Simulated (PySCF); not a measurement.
Species: CF3C≡CCF3, C₄F₆.
SMILES with atom numbers: `[F:1][C:2]([F:3])([F:4])[C:5]#[C:6][C:7]([F:8])([F:9])[F:10]`

Geometry (PBE0-D3(BJ)/def2-TZVP, Å), atoms numbered from 1 in this order:
```xyz
10
C4F6 angstrom
F      2.0507   -0.5844   -1.8677
C      1.4782   -1.1909   -0.8297
F      2.4241   -1.4501    0.0712
F      0.9792   -2.3508   -1.2522
C      0.4257   -0.3490   -0.2494
C     -0.4266    0.3382    0.2283
C     -1.4685    1.1839    0.8214
F     -2.1406    0.5185    1.7588
F     -0.9340    2.2658    1.3848
F     -2.3373    1.5861   -0.1042
```

All values: wB97X-D/pcSseg-2 (PySCF, non-relativistic), on one gas-phase PBE0-D3(BJ)/def2-TZVP geometry that isn't relaxed in the solvent. The solvent is an IEF-PCM continuum (van der Waals radii × 1.2). The model holds no explicit solvent molecules, cavitation or dispersion.

Gas phase at wB97X-D/pcSseg-2: HOMO -11.94 eV, LUMO 0.66 eV, dipole 0.01 D.

What does the continuum do to the energy, the frontier levels and the dipole at wB97X-D/pcSseg-2 in chloroform?

```json
{"solvent": "chloroform", "ε": "4.711", "E(solvent) − E(gas) (kcal/mol)": "-0.99", "polarisation term (kcal/mol)": "-1.03", "distortion of the solute (kcal/mol)": "0.04", "HOMO (eV)": "-11.72", "LUMO (eV)": "0.86", "dipole (D)": "0.01"}
```

The polarisation term is half the interaction of the solute with the surface charges that it induces; the rest is the cost of distorting the solute's density. The sum is the electrostatic part of solvation alone. Charge and dipole vanish, so a point-dipole model would give no lowering at all.

The pairwise dispersion term of wB97X-D wasn't added to the energies; at a given geometry it leaves orbitals and properties as they are.

Time and hardware: two timed runs behind this (wB97X-D/pcSseg-2 NMR shielding; inputs of 10 atoms) took 49 s of wall time each, on one thread of AMD EPYC 9R45. The hosts were shared with other jobs.
